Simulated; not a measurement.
Values are calculated unless marked as measured or tabulated.
These are the eigenvalues of the occupied orbitals of an atom or ion with whole-number occupations (eV). Level of theory: Dirac Kohn-Sham, PBE, spin-unpolarised, spherical densities, finite nucleus; Fermi nuclear charge, rms radius of each element as measured or else 0.836 A^(1/3) + 0.57 fm (a radial shooting solver on a logarithmic mesh with Libxc functionals).

1s1/2: -115668.2
2s1/2: -21622.72
2p1/2: -20873.57
2p3/2: -17046.89
3s1/2: -5475.153
3p1/2: -5129.404
3p3/2: -4247.777
3d3/2: -3691.752
3d5/2: -3512.807
4s1/2: -1411.667
4p1/2: -1254.886
4p3/2: -1025.067
4d3/2: -773.0993
4d5/2: -730.8126
4f5/2: -399.7644
4f7/2: -388.7496
5s1/2: -330.8426
5p1/2: -269.8678
5p3/2: -215.5677
5d3/2: -125.8635
5d5/2: -117.8091
6s1/2: -70.0423
6p1/2: -52.2911
6p3/2: -43.1444
5f5/2: -26.0231
5f7/2: -25.1475

Which element is it, and in what charge state? The configuration may be excited. Open shells, if any, are shared by 2j + 1.

Answer. Z = 92, uranium, charge +3: U3+ in [Rn] 5f3. The list shows which subshells hold electrons but not how many an open one holds; the 1s level, -4250.7 hartree, gives Z - s = 92.2 by -(Z - s)^2/2, which with screening and relativity narrows Z to a few neighbours, and the depths of the outer levels then fix element, charge and occupations together.

The run behind this took 0.26 s of wall time on one thread (processor not recorded).
